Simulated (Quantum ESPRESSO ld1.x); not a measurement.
Pa2+, 89 electrons, occupied as [Rn] 5f2.5 6d0.5 (fractional occupations, a model configuration). Calculated with ld1.x of Quantum ESPRESSO 7.5: Dirac Kohn-Sham, revPBE, spin-unpolarised, spherical densities, point nucleus; open shells are shared between the two j in proportion to 2j + 1.

Unscreened Slater integrals over Kohn-Sham orbitals (hartree). Large and small components are both included. Empty in this configuration: 7s1/2.

F0(6d5/2,6d5/2): 0.30912
F2(6d5/2,6d5/2): 0.16428
F4(6d5/2,6d5/2): 0.10936
F0(6d5/2,5f7/2): 0.37131
F2(6d5/2,5f7/2): 0.13679
F4(6d5/2,5f7/2): 0.077237
G1(6d5/2,5f7/2): 0.10194
G3(6d5/2,5f7/2): 0.071564
G5(6d5/2,5f7/2): 0.052599
F0(6d5/2,6d3/2): 0.31507
F2(6d5/2,6d3/2): 0.16722
G2(6d5/2,6d3/2): 0.16691
G4(6d5/2,6d3/2): 0.11115
F0(6d5/2,5f5/2): 0.37348
F2(6d5/2,5f5/2): 0.13444
F4(6d5/2,5f5/2): 0.075094
G1(6d5/2,5f5/2): 0.095848
G3(6d5/2,5f5/2): 0.068113
G5(6d5/2,5f5/2): 0.050272
F0(6d5/2,7s1/2): 0.26802
G2(6d5/2,7s1/2): 0.10510
F0(5f7/2,5f7/2): 0.56771
F2(5f7/2,5f7/2): 0.27281
F4(5f7/2,5f7/2): 0.17447
F6(5f7/2,5f7/2): 0.12674
F0(5f7/2,6d3/2): 0.38328
F2(5f7/2,6d3/2): 0.14566
G3(5f7/2,6d3/2): 0.078771
G5(5f7/2,6d3/2): 0.057699
F0(5f7/2,5f5/2): 0.57619
F2(5f7/2,5f5/2): 0.27725
F4(5f7/2,5f5/2): 0.17745
G2(5f7/2,5f5/2): 0.27700
G4(5f7/2,5f5/2): 0.17733
G6(5f7/2,5f5/2): 0.12887
F0(5f7/2,7s1/2): 0.30124
G3(5f7/2,7s1/2): 0.029620
F0(6d3/2,6d3/2): 0.32146
F2(6d3/2,6d3/2): 0.17084
F0(6d3/2,5f5/2): 0.38568
F2(6d3/2,5f5/2): 0.14340
G1(6d3/2,5f5/2): 0.10719
G3(6d3/2,5f5/2): 0.075256
F0(6d3/2,7s1/2): 0.27128
G2(6d3/2,7s1/2): 0.099180
F0(5f5/2,5f5/2): 0.58502
F2(5f5/2,5f5/2): 0.28209
F4(5f5/2,5f5/2): 0.18074
F0(5f5/2,7s1/2): 0.30245
G3(5f5/2,7s1/2): 0.027795
F0(7s1/2,7s1/2): 0.24483

Time and hardware: the calculation behind this needed 1.1 s on one thread of Intel Xeon at 2.6 GHz. The host was shared with other jobs.
